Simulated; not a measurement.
## Nudged elastic band run: BBrClH3

Input:

```yaml
crystal:
  periodic: [false, false, false]
  atoms:
    - { symbol: B, position_ang: [-0.010694, 0.292358, 0.067536] }
    - { symbol: Cl, position_ang: [-0.039178, 0.87227, 1.741769] }
    - { symbol: H, position_ang: [1.062321, 0.184276, -0.471203] }
    - { symbol: H, position_ang: [-1.067594, 0.124783, -0.487482] }
    - { symbol: Br, position_ang: [0.087271, -2.805959, 0.749117] }
    - { symbol: H, position_ang: [0.122773, -2.181328, 2.048562] }
basis:
  gaussian: { orbitals: def2-SVP }
hamiltonian:
  xc: blyp
  dispersion: d4
neb:
  order_check: false
  images: 7
  f_tol: 0.03
  max_iterations: 60
  final_atoms:
    - { symbol: B, position_ang: [0.01663711, -0.4890967, -0.35429821] }
    - { symbol: Cl, position_ang: [0.00913745, 0.29398154, 2.50566273] }
    - { symbol: H, position_ang: [1.06559726, 0.08369978, -0.50080802] }
    - { symbol: H, position_ang: [-1.06948913, 0.013313, -0.48764802] }
    - { symbol: Br, position_ang: [0.08154133, -2.41039246, -0.09758906] }
    - { symbol: H, position_ang: [0.05147498, -1.00510516, 2.58297958] }
  initial_path:
    images:
      - { positions_ang: [[-0.010694, 0.292358, 0.067536], [-0.039178, 0.87227, 1.741769], [1.062321, 0.184276, -0.471203], [-1.067594, 0.124783, -0.487482], [0.087271, -2.805959, 0.749117], [0.122773, -2.181328, 2.048562]] }
      - { positions_ang: [[-0.00827202, 0.22076177, 0.05211536], [-0.02965897, 0.65019988, 1.86026277], [1.05412027, 0.14163395, -0.50066585], [-1.05856518, 0.09610616, -0.51290646], [0.09062141, -2.65936462, 0.74225149], [0.10665349, -1.96293715, 2.00724168]] }
      - { positions_ang: [[-0.00585005, 0.14916554, 0.03669472], [-0.02013993, 0.42812976, 1.97875655], [1.04591954, 0.0989919, -0.5301287], [-1.04953636, 0.06742933, -0.53833092], [0.09397182, -2.51277024, 0.73538599], [0.09053398, -1.7445463, 1.96592137]] }
      - { positions_ang: [[-0.00342807, 0.07756931, 0.02127408], [-0.0106209, 0.20605964, 2.09725032], [1.03771881, 0.05634986, -0.55959155], [-1.04050753, 0.03875249, -0.56375538], [0.09732223, -2.36617586, 0.72852048], [0.07441447, -1.52615545, 1.92460105]] }
      - { positions_ang: [[-0.0010061, 0.00597308, 0.00585344], [-0.00110186, -0.01601048, 2.21574409], [1.02951808, 0.01370781, -0.5890544], [-1.03147871, 0.01007566, -0.58917985], [0.10067264, -2.21958148, 0.72165497], [0.05829495, -1.3077646, 1.88328074]] }
      - { positions_ang: [[0.0034047, -0.11779436, -0.08418447], [0.00145796, 0.06148753, 2.28822375], [1.03853788, 0.0312058, -0.56699281], [-1.04098132, 0.01088499, -0.56379689], [0.09588981, -2.26728422, 0.51684397], [0.05658996, -1.23209974, 2.05820545]] }
      - { positions_ang: [[0.00781551, -0.24156181, -0.17422239], [0.00401779, 0.13898553, 2.36070341], [1.04755767, 0.04870379, -0.54493121], [-1.05048392, 0.01169433, -0.53841393], [0.09110699, -2.31498697, 0.31203296], [0.05488497, -1.15643488, 2.23313016]] }
      - { positions_ang: [[0.01222631, -0.36532925, -0.2642603], [0.00657762, 0.21648354, 2.43318307], [1.05657746, 0.06620179, -0.52286962], [-1.05998652, 0.01250367, -0.51303098], [0.08632416, -2.36268972, 0.10722195], [0.05317997, -1.08077002, 2.40805487]] }
      - { positions_ang: [[0.01663711, -0.4890967, -0.35429821], [0.00913745, 0.29398154, 2.50566273], [1.06559726, 0.08369978, -0.50080802], [-1.06948913, 0.013313, -0.48764802], [0.08154133, -2.41039246, -0.09758906], [0.05147498, -1.00510516, 2.58297958]] }
```

Launched with:

```bash
$ dft run input.yaml --threads 1 --pin off --max-ram 2048MiB --backend cpu --events-out ev --progress --plain --runs-dir out
```

Output, in part (warnings, iteration lines, the closing report on the highest movable image, with atoms numbered from 0):

```
NEB end point (image 0): max|allowed force component| = 2.635e-2 eV/Å (the criterion of neb.relax_end_points is 1.000e-2)
NEB end point (image 8): max|allowed force component| = 1.711e-2 eV/Å (the criterion of neb.relax_end_points is 1.000e-2)
NEB iter   1: max|band force component| = 7.038e0 eV/Å  barrier→ = 2.4797 eV  barrier← = 2.3394 eV  Δτ_max = 0.2000 Å  (216 SCF iters)
NEB iter   2: max|band force component| = 2.088e0 eV/Å  barrier→ = 0.8374 eV  barrier← = 0.6971 eV  Δτ_max = 0.1432 Å  (222 SCF iters)
NEB iter   3: max|band force component| = 9.471e-1 eV/Å  barrier→ = 0.6125 eV  barrier← = 0.4722 eV  Δτ_max = 0.2000 Å  (182 SCF iters)
NEB iter   4: max|band force component| = 5.405e-1 eV/Å  barrier→ = 0.5628 eV  barrier← = 0.4225 eV  Δτ_max = 0.1964 Å  (180 SCF iters)
NEB iter   5: max|band force component| = 1.276e0 eV/Å  barrier→ = 0.5420 eV  barrier← = 0.4017 eV  Δτ_max = 0.1000 Å  (191 SCF iters)
NEB iter   6: max|band force component| = 5.163e-1 eV/Å  barrier→ = 0.5052 eV  barrier← = 0.3649 eV  Δτ_max = 0.1538 Å  (175 SCF iters)
NEB iter   7: max|band force component| = 4.012e-1 eV/Å  barrier→ = 0.5072 eV  barrier← = 0.3669 eV  CI = image 4  Δτ_max = 0.0515 Å  (178 SCF iters)
NEB iter   8: max|band force component| = 1.332e-1 eV/Å  barrier→ = 0.5135 eV  barrier← = 0.3732 eV  CI = image 4  Δτ_max = 0.2000 Å  (175 SCF iters)
NEB iter   9: max|band force component| = 1.441e0 eV/Å  barrier→ = 0.5124 eV  barrier← = 0.3721 eV  CI = image 4  Δτ_max = 0.1017 Å  (183 SCF iters)
NEB iter  10: max|band force component| = 3.683e0 eV/Å  barrier→ = 0.5124 eV  barrier← = 0.3721 eV  CI = image 4  Δτ_max = 0.0500 Å  (163 SCF iters)
NEB iter  11: max|band force component| = 2.049e0 eV/Å  barrier→ = 0.5124 eV  barrier← = 0.3721 eV  CI = image 4  Δτ_max = 0.0985 Å  (153 SCF iters)
NEB iter  12: max|band force component| = 5.078e-1 eV/Å  barrier→ = 0.5124 eV  barrier← = 0.3721 eV  CI = image 4  Δτ_max = 0.0319 Å  (156 SCF iters)
NEB iter  13: max|band force component| = 1.140e-1 eV/Å  barrier→ = 0.5124 eV  barrier← = 0.3721 eV  CI = image 4  Δτ_max = 0.1018 Å  (144 SCF iters)
NEB iter  14: max|band force component| = 4.639e0 eV/Å  barrier→ = 0.5124 eV  barrier← = 0.3721 eV  CI = image 4  Δτ_max = 0.0501 Å  (148 SCF iters)
NEB iter  15: max|band force component| = 1.896e0 eV/Å  barrier→ = 0.5124 eV  barrier← = 0.3721 eV  CI = image 4  Δτ_max = 0.1005 Å  (144 SCF iters)
NEB iter  16: max|band force component| = 5.025e-1 eV/Å  barrier→ = 0.5124 eV  barrier← = 0.3721 eV  CI = image 4  Δτ_max = 0.1041 Å  (140 SCF iters)
NEB iter  17: max|band force component| = 1.574e-1 eV/Å  barrier→ = 0.5124 eV  barrier← = 0.3721 eV  CI = image 4  Δτ_max = 0.2000 Å  (133 SCF iters)
NEB iter  18: max|band force component| = 9.507e-1 eV/Å  barrier→ = 0.5124 eV  barrier← = 0.3721 eV  CI = image 4  Δτ_max = 0.0999 Å  (138 SCF iters)
NEB iter  19: max|band force component| = 4.946e-2 eV/Å  barrier→ = 0.5124 eV  barrier← = 0.3721 eV  CI = image 4  Δτ_max = 0.0409 Å  (136 SCF iters)
NEB iter  20: max|band force component| = 9.397e-2 eV/Å  barrier→ = 0.5124 eV  barrier← = 0.3721 eV  CI = image 4  Δτ_max = 0.0117 Å  (119 SCF iters)
NEB iter  21: max|band force component| = 3.892e-2 eV/Å  barrier→ = 0.5124 eV  barrier← = 0.3721 eV  CI = image 4  Δτ_max = 0.0058 Å  (118 SCF iters)
NEB iter  22: max|band force component| = 3.360e-2 eV/Å  barrier→ = 0.5124 eV  barrier← = 0.3721 eV  CI = image 4  Δτ_max = 0.0022 Å  (118 SCF iters)
NEB iter  23: max|band force component| = 1.995e-3 eV/Å  barrier→ = 0.5124 eV  barrier← = 0.3721 eV  CI = image 4  Δτ_max = 0.0000 Å  (287 SCF iters)
Total energy: -83281.24514526 eV, -3060.5293090328 hartree
Atom 0 at     0.012950    -0.223704     0.071561 Å, force    -0.000002     0.000007    -0.000009 eV/Å
Atom 1 at     0.001250     0.284718     2.028167 Å, force    -0.000011     0.000000     0.000001 eV/Å
Atom 2 at     1.070252     0.082952    -0.410810 Å, force     0.000001    -0.000006     0.000005 eV/Å
Atom 3 at    -1.064089     0.014491    -0.405780 Å, force     0.000003     0.000001     0.000002 eV/Å
Atom 4 at     0.083183    -2.380954     0.514206 Å, force    -0.000006    -0.000001     0.000002 eV/Å
Atom 5 at     0.051354    -1.291102     1.850955 Å, force     0.000016    -0.000001    -0.000002 eV/Å
Dipole moment:     0.002582    -0.069105     0.156165 e Å
```

It converged. A vibrational analysis at the climbing image gives one clearly imaginary mode, 541i cm⁻¹: a first-order saddle point. The orbitals stay closed-shell, which can raise the energy where a bond breaks towards radicals; this wasn't checked here.

Final band (atoms are numbered from 1 in the order of the input):

| image | path coordinate (Å) | energy (eV) | B1–Cl2 (Å) | Br5–H6 (Å) | B1–Br5 (Å) |
| --- | --- | --- | --- | --- | --- |
| 0 | 0.00 | 0.00 | 1.77 | 1.44 | 3.17 |
| 1 | 0.36 | 0.01 | 1.78 | 1.44 | 3.08 |
| 2 | 0.72 | 0.10 | 1.81 | 1.45 | 2.78 |
| 3 | 1.08 | 0.33 | 1.88 | 1.51 | 2.45 |
| 4 | 1.45 | 0.51 | 2.02 | 1.73 | 2.20 |
| 5 | 1.77 | 0.39 | 2.23 | 2.05 | 2.07 |
| 6 | 2.09 | 0.24 | 2.52 | 2.36 | 1.99 |
| 7 | 2.41 | 0.16 | 2.81 | 2.67 | 1.95 |
| 8 | 2.72 | 0.14 | 2.97 | 3.03 | 1.94 |

The run took 4 min on 1 thread of Arm Neoverse V2, with other jobs on the host, peak memory 0.14 GiB.
